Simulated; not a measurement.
The numbers below are computed, except where a source is named.
All-electron atom: Br V in [Ar] 3d9.5 4s2 4p1 4f0.5 (fractional occupations, a model configuration). Code: a radial shooting solver on a logarithmic mesh with Libxc functionals. Model: Dirac Kohn-Sham, SOGGA, spin-unpolarised, spherical densities, point nucleus; open shells fill j = l - 1/2 first.

Spin-orbit splittings of the eigenvalues, e(l+1/2) - e(l-1/2), with zeta = 2 splitting/(2l+1) and mean radii in bohr:

shell,occ.,splitting (eV),zeta (eV),<r> j=l-1/2,<r> j=l+1/2
2p,6,47.46,31.64,0.1628,0.1667
3p,6,6.944,4.629,0.5528,0.5630
3d,9.5,1.127,0.4509,0.5734,0.5771
4p,1,0.8959,0.5973,1.623,1.645
4f,0.5,0.001572,0.0004492,3.297,3.297

Cost: the run behind this took 0.16 s on one thread (processor not recorded).
